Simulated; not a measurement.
Results of a calculation; reference values are marked as such.
Trend from Ne to Rn: ionisation energy by Delta-SCF between NIST ground configurations, and size. Level of theory: scalar-relativistic Kohn-Sham, r2SCAN, spin-polarised, spherical densities, finite nucleus; open shells are filled with parallel spins first (spin-orbit coupling, left out, can overturn this in heavy ions); meta-GGA in the generalised Kohn-Sham scheme; Fermi nuclear charge, rms radius of each element as measured or else 0.836 A^(1/3) + 0.57 fm (a radial shooting solver on a logarithmic mesh with Libxc functionals).

| species | configuration | IE (eV) | NIST (eV) | kind | outermost | <r> outermost (bohr) | r at 0.001 e/bohr^3 (bohr) |
|---|---|---|---|---|---|---|---|
| Ne | [Ne] | 22.487 | 21.565 | exp. | 2p | 0.974 | 2.94 |
| Ar | [Ar] | 16.156 | 15.760 | exp. | 3p | 1.66 | 3.72 |
| Kr | [Kr] | 14.435 | 14.000 | exp. | 4p | 1.93 | 4.01 |
| Xe | [Xe] | 12.665 | 12.130 | exp. | 5p | 2.30 | 4.39 |
| Rn | [Rn] | 11.867 | 10.749 | exp. | 6p | 2.47 | 4.55 |

Reference values: NIST Atomic Spectra Database (exp. = measured, semi-emp. = semi-empirical, theory = theoretical value adopted there). Open shells are spherical and high-spin; term and fine-structure splittings are not resolved. Spin-orbit splitting is averaged out at the scalar-relativistic level.

Timing: 10 timed runs behind this took 0.09 to 0.26 s of wall time each (median 0.15 s), on one thread (processor not recorded).
